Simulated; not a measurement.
`[BH3-][NH+](C)C`. Charge 0, multiplicity 1.

```json
{"atom": "B1", "x (Å)": "-0.347", "y (Å)": "1.441", "z (Å)": "0.306"}
{"atom": "N2", "x (Å)": "-0.190", "y (Å)": "-0.176", "z (Å)": "0.289"}
{"atom": "C3", "x (Å)": "-0.764", "y (Å)": "-0.764", "z (Å)": "-0.928"}
{"atom": "C4", "x (Å)": "1.206", "y (Å)": "-0.588", "z (Å)": "0.476"}
{"atom": "H5", "x (Å)": "0.108", "y (Å)": "1.805", "z (Å)": "1.372"}
{"atom": "H6", "x (Å)": "0.298", "y (Å)": "1.835", "z (Å)": "-0.646"}
{"atom": "H7", "x (Å)": "-1.537", "y (Å)": "1.658", "z (Å)": "0.199"}
{"atom": "H8", "x (Å)": "-0.727", "y (Å)": "-0.511", "z (Å)": "1.084"}
{"atom": "H9", "x (Å)": "-1.809", "y (Å)": "-0.469", "z (Å)": "-1.001"}
{"atom": "H10", "x (Å)": "-0.228", "y (Å)": "-0.357", "z (Å)": "-1.784"}
{"atom": "H11", "x (Å)": "-0.677", "y (Å)": "-1.853", "z (Å)": "-0.919"}
{"atom": "H12", "x (Å)": "1.792", "y (Å)": "-0.177", "z (Å)": "-0.345"}
{"atom": "H13", "x (Å)": "1.298", "y (Å)": "-1.677", "z (Å)": "0.489"}
{"atom": "H14", "x (Å)": "1.575", "y (Å)": "-0.166", "z (Å)": "1.409"}
```

(1) List the harmonic frequencies (cm⁻¹, unscaled) at PBE0-D4/def2-TZVP. (Best estimate.)

(2) Is this a minimum?

(3) Give the ideal-gas thermochemistry at 298.15 K and 1 bar (rigid rotor, harmonic oscillator; point group Cs, symmetry number 1).

Results:

(1) The program gave: 182, 251, 254, 341, 370, 418, 688, 878, 915, 959, 1039, 1072, 1140, 1164, 1175, 1184, 1204, 1257, 1296, 1429, 1445, 1460, 1485, 1487, 1492, 1504, 2424, 2476, 2481, 3057, 3061, 3147, 3147, 3176, 3177, 3510.

(2) Yes, all 36 modes are real.

(3) Zero-point energy 333.4 kJ/mol; H(298) − E = 351.3 kJ/mol; entropy 304.7 J/(mol·K), of which translation 159.7, rotation 102.4, vibration 42.6; G(298) − E = 260.5 kJ/mol.

Wall times of runs on this molecule (14 atoms): PBE0-D4/def2-TZVP relaxation, 19 s; PBE0-D4/def2-TZVP vibrational analysis, 2.5 min. They ran on 4 threads of Arm Neoverse V1. The hosts were shared, so the times are rough. The program was a development build.
